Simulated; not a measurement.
`[F][Cd][O][SiH3]` + `C[N](C)[Zn][Br]` → `[F][Cd][Br]` + `C[N](C)[Zn][O][SiH3]`  (redistribution)

Calculated with an electronic-structure code (gas phase, PBE0-D4/def2-TZVP geometries, no zero-point term in ΔE). CCSD(T)/CBS is the MP2 limit (def2-TZVPP, def2-QZVPP) plus CCSD(T) − MP2 in def2-TZVPP, frozen cores. Functionals use def2-TZVPP. HSE06 is defined as in plane-wave codes. Elements past krypton have def2 core potentials. For Br, Cd outer-core shells are correlated without core-valence functions, which leaves a few kJ/mol of doubt a bond. Scalar relativity is left out up to krypton. Each species was taken in one conformer, which may not be the lowest.

**Question.** Is it downhill or uphill in electronic energy at CCSD(T)/CBS, and by how much? (Best estimate.)

**Answer.** Computed: Downhill: ΔE = -31.2 kJ/mol.

**Question.** What do these levels give: ωB97X-V, revPBE, r2SCAN, HSE06, CCSD/def2-SVP, HF/CBS(def2)? (An estimate is asked.)

**Answer.** The calculation gave: ωB97X-V -30.4, revPBE -27.2, r2SCAN -29.6, HSE06 -30.7, CCSD/def2-SVP -36.1, HF/CBS(def2) -35.7 kJ/mol.

Largest T1 diagnostic among the species: 0.016.

In def2-TZVPP, CCSD(T) changes the Hartree–Fock value by +7.0 kJ/mol (the triples alone add +1.4 kJ/mol) and MP2 changes it by +6.2 kJ/mol. At CCSD(T), def2-SVP lies −3.9 kJ/mol from the extrapolated value and def2-TZVPP +2.8 kJ/mol. Leaving LDA and LC-ωPBE aside and taking each functional with its dispersion term where it has one, the values, not all of them listed here, spread over 5.5 kJ/mol, from BHLYP-D4 to PBE-D4. LDA lies −3.1 kJ/mol from PBE without D4.

Wall times of runs on species here (3 to 15 atoms): PBE-D4/def2-TZVPP single point (4 runs), 0.85 to 7.5 s each on 2 to 4 threads, plus one NVIDIA H100 GPU for 2 of the runs; PBE0-D4/def2-TZVP vibrational analysis (4 runs), 14 s to 6.3 min each on 2 to 4 threads, plus one NVIDIA H100 GPU for 2 of the runs. They ran on AMD EPYC 7R13 or Arm Neoverse V2 (where recorded). Some hosts and some GPUs were shared, so the times are rough. The program was a development build.
